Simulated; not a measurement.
Polarisabilities and homonuclear dispersion coefficients (atomic units). Calculated with a radial shooting solver on a logarithmic mesh with Libxc functionals: non-relativistic Kohn-Sham, LDA (Slater exchange, Perdew-Wang correlation), spin-polarised, spherical densities, point nucleus. Response by self-consistent Sternheimer equations with the Hartree and adiabatic LDA kernel. "Uncoupled" leaves out the induced potential. Quadrupole and octupole values are given only where no p, d or f shell is open. The Sternheimer factor gamma scales a distant field gradient at the nucleus by 1 - gamma.

species  configuration  alpha1 (bohr^3)  alpha1, uncoupled  alpha2 (bohr^5)  alpha3 (bohr^7)      C6     C8  Sternheimer gamma  recommended alpha1
Ar                [Ar]            12.00              17.97            61.57            692.1   70.49   1906              -32.9    11.083 +/- 0.007
K+                [Ar]            5.744              8.887            18.27            123.3   24.69  434.9              -20.1                   -
Ca2+              [Ar]            3.351              5.273            7.539            35.58   11.12  143.0              -14.4                   -
Sc3+              [Ar]            2.171              3.449            3.684            13.09   5.756  57.26              -11.2                   -
Ti4+              [Ar]            1.503              2.402            2.003            5.611   3.267  26.06              -9.10                   -
V5+               [Ar]            1.091              1.749            1.174            2.674   1.982  12.99              -7.66                   -
Cr6+              [Ar]           0.8197              1.318           0.7277            1.380   1.264  6.949              -6.60                   -
Mn7+              [Ar]           0.6333              1.019           0.4716           0.7580  0.8398  3.928              -5.79                   -
Fe8+              [Ar]           0.5003             0.8057           0.3168           0.4379  0.5764  2.323              -5.16                   -

Recommended values: Schwerdtfeger and Nagle, table of static dipole polarisabilities (2023 update), measured or computed.

Timing: 9 timed runs behind this needed 0.76 to 0.83 s of wall time each (median 0.77 s), on one thread (processor not recorded).
